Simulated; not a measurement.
Reactions of C$_{3}$H$_{8}$Si$_{2}$ (`C[SiH2]C1=C[SiH2]1`).

Isolated molecules relaxed with PBE0-D4/def2-TZVP; ΔE leaves out vibrations. CCSD(T)/CBS adds triple-zeta CCSD(T) − MP2 to the extrapolated MP2 energy (def2 sets, frozen cores). This one scheme is used for every species. Functionals use def2-TZVPP. One conformer a species, not always the lowest.

| reaction | ωB97M-V (kJ/mol) | PBE0-D4 (kJ/mol) | ωB97X-V (kJ/mol) | CCSD(T)/CBS(def2) (kJ/mol) |
| --- | --- | --- | --- | --- |
| `C[SiH2]C1=C[SiH2]1` + `OCF` → `FCOC1=C[SiH2]1` + `C[SiH3]` | 70 | 67 | 65 | 77 |
| `C[SiH2]C1=C[SiH2]1` + `OB[SiH3]` → `C[SiH2]OB[SiH3]` + `C1=C[SiH2]1` | -67 | -58 | -67 | -66 |
| `C[SiH2]C1=C[SiH2]1` + `[F][Al]([F])[Cl]` → `C[SiH2][Al]([F])[Cl]` + `FC1=C[SiH2]1` | 263 | 242 | 253 | 276 |
| `C[SiH2]C1=C[SiH2]1` + `C[S][AlH][Cl]` → `[SiH3]C1=C[SiH2]1` + `C[S][Al]([CH3])[Cl]` | -8 | -8 | -7 | -8 |
| `C[SiH2]C1=C[SiH2]1` + `SS` → `C[SiH2]SS` + `C1=C[SiH2]1` | -42 | -43 | -41 | -41 |
| `C[SiH2]C1=C[SiH2]1` + `C[SiH2]SS` → `C[SiH2]SSC` + `[SiH3]C1=C[SiH2]1` | 40 | 38 | 38 | 39 |
| `C[SiH2]C1=C[SiH2]1` + `BN[SiH](C)C` → `BN([SiH2]C)[SiH](C)C` + `C1=C[SiH2]1` | -28 | -22 | -27 | -27 |
| `C[SiH2]C1=C[SiH2]1` + `N[SiH](O)O` → `C[SiH2]N[SiH](O)O` + `C1=C[SiH2]1` | -38 | -32 | -38 | -36 |
| `C[SiH2]C1=C[SiH2]1` + `OC(F)F` → `C[SiH2]OC(F)F` + `C1=C[SiH2]1` | -65 | -54 | -66 | -63 |
| `C[SiH2]C1=C[SiH2]1` + `CCC(N)=O` → `C[SiH2]C(N)=O` + `CCC1=C[SiH2]1` | 39 | 36 | 38 | 40 |

Largest T1 diagnostic: 0.015, for `C[SiH2]C(N)=O`.

Wall times of runs on species here (4 to 21 atoms): PBE0-D4/def2-TZVPP single point (25 runs), 0.65 to 13 s each on 2 to 4 threads, plus one NVIDIA H100 GPU for 3 of the runs; PBE0-D4/def2-TZVP vibrational analysis (18 runs), 11 s to 3.6 min each on 2 to 4 threads, plus one NVIDIA H100 GPU for one of the runs. They ran on various AMD EPYC, Arm Neoverse and Intel Xeon processors (where recorded). Some hosts and some GPUs were shared, so the times are rough. The program was a development build.
